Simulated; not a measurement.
Cost and result for the atomization energy of C2H6AlFS (`[CH3][AlH][S]CF`) (11 atoms, 10 bonds).

```xyz
11

C    -1.026    2.246    0.006
Al   -0.537    0.380    0.232
S     1.470   -0.276   -0.357
C     1.292   -2.061   -0.129
F     0.734   -2.656   -1.236
H    -1.862    2.342   -0.695
H    -0.201    2.852   -0.374
H    -1.359    2.681    0.953
H    -1.460   -0.747    0.858
H     2.291   -2.475    0.012
H     0.659   -2.286    0.730
```

Charge 0, multiplicity 1. All single points use the PBE0-D4/def2-TZVP geometry. It is one conformer, not always the lowest. Program: an electronic-structure code. All runs use 4 threads of an Arm Neoverse V1 on a shared host. Times are those of one run each, without the atoms' runs, and a repeat can differ threefold. Electronic energies, without spin–orbit coupling; frozen cores. CCSD(T)/CBS adds CCSD(T) − MP2 in def2-TZVPP to the MP2 limit, and its time is that of the two runs behind it. T1 = 0.011. B3LYP takes the VWN-RPA correlation (the form of Gaussian; ORCA's B3LYP/G).

CCSD(T)/CBS is a level of theory with its own doubt, some kJ/mol a heavy atom from the limit and from the frozen cores, so smaller differences don't rank the functionals.

```tsv
level	functions	wall time	atomization (kcal/mol)	difference from CCSD(T)/CBS	per bond
PBE-D4/def2-TZVPP (with forces)	261	2.5 s	930.5	14.8	1.5
PBE0-D4/def2-TZVPP	261	3 s	915.9	0.2	0.0
B3LYP-D4/def2-TZVPP (with forces)	261	4.6 s	912.5	-3.2	-0.3
r2SCAN-D4/def2-TZVPP (with forces)	261	4.7 s	919.9	4.2	0.4
B2PLYP/def2-TZVPP	261	5.5 s	903.2	-12.5	-1.3
ωB97X-V/def2-TZVPP	261	8 s	918.9	3.2	0.3
ωB97M-V/def2-TZVPP (with forces)	261	11 s	919.1	3.4	0.3
MP2/def2-QZVPP	491	21 s	919.1	3.4	0.3
CCSD(T)/def2-TZVPP	261	2.3 min	891.5	-24.2	-2.4
CCSD(T)/CBS(def2)	–	2.6 min	915.7	0.0	0.0
```

The D4 term adds +8.1 kcal/mol with B3LYP and +4.3 kcal/mol with PBE0; it sums over pairs of atoms, weighted by their polarisabilities, and B3LYP, whose exchange is more repulsive, gets the larger term. In def2-TZVPP, CCSD(T) changes the Hartree–Fock value by +218.2 kcal/mol (the triples alone add +13.3 kcal/mol) and MP2 changes it by +231.6 kcal/mol; breaking electron pairs costs correlation energy, which Hartree–Fock lacks. From PBE to PBE0 (25 % exact exchange), in def2-TZVPP and without D4, the atomization energy moves by −13.9 kcal/mol: exact exchange takes away binding that semilocal exchange gives to molecules.
